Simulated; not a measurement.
Results of a calculation; reference values are marked as such.
Polarisability of neutral uranium, [Rn] 5f3 6d1 7s2, at imaginary frequency. Level of theory: scalar-relativistic Kohn-Sham, exchange-only LDA, spin-polarised, spherical densities, finite nucleus; open shells are filled with parallel spins first (spin-orbit coupling, left out, can overturn this in heavy ions); Fermi nuclear charge, rms radius 5.8571 fm (a radial shooting solver on a logarithmic mesh with Libxc functionals). Response by self-consistent Sternheimer equations with the Hartree and adiabatic exchange-only LDA kernel, the relativistic mass of each level held fixed and spin-orbit coupling left out.

| w (hartree) | alpha1(iw) (bohr^3) |
|---|---|
| 0.00266 | 164.2 |
| 0.0143 | 161.4 |
| 0.0360 | 148.8 |
| 0.0697 | 122.9 |
| 0.118 | 89.62 |
| 0.186 | 59.21 |
| 0.280 | 37.36 |
| 0.413 | 23.46 |
| 0.605 | 14.86 |
| 0.892 | 9.330 |
| 1.35 | 5.575 |
| 2.12 | 3.036 |
| 3.59 | 1.432 |
| 6.94 | 0.5218 |
| 17.5 | 0.1157 |

Static values: alpha1 = 164.3 bohr^3 (24.35 angstrom^3; uncoupled 349.4). Recommended static value: 129 bohr^3 (Schwerdtfeger and Nagle, 2023 table).

Cost: the run behind this took 2.7 s of wall time on one thread (processor not recorded).
